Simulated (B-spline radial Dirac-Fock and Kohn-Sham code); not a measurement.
## Total and shell-resolved photoionisation of C²⁺

System: the C²⁺ ion in the configuration [He] 2s2.

Calculated with a radial B-spline solver, using a relativistic central-field model (Hartree-Slater potential of the initial state, Latter tail, multipole expansion of the photon field, Dirac-Fock thresholds).

Computed thresholds (eV): K 339.4, L1 45.80.

```
photon energy (eV)  total (b)  K (%)  L (%)
              95.9     510600      –  100.0
               201     120200      –  100.0
               247      76790      –  100.0
               336      37820      –  100.0
              1470      15410   94.6    5.4
              4430      552.2   94.1    5.9
              5460      288.0   94.1    5.9
              7880      90.35   94.0    6.0
              9290      53.38   94.0    6.0
              9340      52.47   94.0    6.0
              9630      47.57   94.0    6.0
              9860      44.09   94.0    6.0
             15400      10.39   93.9    6.1
             19000      5.224   93.9    6.1
             31600     0.9738   93.9    6.1
             34300     0.7417   93.9    6.1
             55900     0.1457   93.9    6.1
             83300    0.03848   93.8    6.2
             94900    0.02492   93.8    6.2
```

Question: With what power of the photon energy does the total fall between 83300 and 94900 eV?

Answer: As E^-3.33. The non-relativistic Born limit for an s electron far above threshold is E^-3.5; near threshold and at relativistic energies the fall is slower.

Run: 0.85 s of CPU time on 1 thread of Neoverse-N1 (shared host), peak memory 0.30 GiB.
